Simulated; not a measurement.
An input meant for [closo-1-CB4 (H on C)]- (CH₅B₄⁻) (charge -1, singlet; scaled by 1.05).

```yaml
crystal:
  periodic: [false, false, false]
  atoms:
    - {symbol: B, position_ang: [0.269850, 0.669679, 0.823552]}
    - {symbol: B, position_ang: [0.574377, -0.626593, -0.207495]}
    - {symbol: C, position_ang: [0.711434, 0.870554, -0.692883]}
    - {symbol: B, position_ang: [-0.865510, -0.894109, 0.667987]}
    - {symbol: B, position_ang: [-0.755562, 0.041166, -0.763568]}
    - {symbol: H, position_ang: [0.437966, 1.615373, 1.671291]}
    - {symbol: H, position_ang: [1.507347, -1.707179, -0.359550]}
    - {symbol: H, position_ang: [1.588821, 1.314595, -1.324520]}
    - {symbol: H, position_ang: [-1.555960, -1.524565, 1.363461]}
    - {symbol: H, position_ang: [-1.823015, 0.464062, -1.743733]}
basis:
  gaussian: {orbitals: cc-pVTZ-DK, fitting: {mean_field: cc-pVTZ-jkfit}}
total_charge: -1
hamiltonian: {xc: {name: wB97X}}
scf: {omitted_lower_state_checks: [starts]}
relax: {f_tol: 0.0001, max_steps: 1}
output: {forces: true}
```

```sh
$ dft run in.yaml --threads 4 --pin off --events-out ev --progress --plain --max-ram 3916MiB
```

Problem. Predict how the program answers.

Solution. The SCF steps converged, but the relaxation ran out of steps. The relaxation is allowed too few steps for its threshold.
```
Functional definition: wB97X
545 factors; integrals over basis functions are off by at most 7.1e-1 eV
545 factors; integrals over basis functions are off by at most 4.0e-7 eV
mean field evaluation 1: about -3820.8654 eV, gradient 2.2e1 eV
mean field evaluation 2: about -3822.1539 eV, gradient 1.3e1 eV
mean field evaluation 4: about -3822.6612 eV, gradient 1.9e0 eV
mean field evaluation 8: about -3822.6762 eV, gradient 3.8e-2 eV
mean field evaluation 16: about -3822.6762 eV, gradient 6.4e-5 eV
mean field -3822.67616751 eV, -140.4807580530 hartree, gradient 2.3e-5 eV, S^2 0.000000; 0 other end points of the search recorded, 0 dependent functions left out
reference -3822.67612982 eV, -140.4807566681 hartree; 16, 16 occupied and 204, 204 virtual orbitals, 545 factors
relax step   1: F+E_penalty+E_count = -3822.67616751 eV  Δ(F+E_penalty+E_count) = +0.000e0 eV  max|allowed force component| = 6.011e0 eV/Å  Δτ_max = 0.0000 Å  (30 SCF iters, accepted)
Error: geometry relaxation did not converge after 1 steps: max|allowed force component| = 6.01e0 eV/Å (threshold 1.0e-4). Raise `relax.max_steps` over both its present limit and 1, loosen `relax.f_tol`, or start from a geometry closer to equilibrium. Where this run's directory can be resumed (`checkpoint.write`), a resume goes on for up to `relax.max_steps` more
```

The run behind this (10 atoms in its input) lasted 7.5 s of wall time on 4 threads of Arm Neoverse V1. The host was shared with other jobs. The program was a development build.
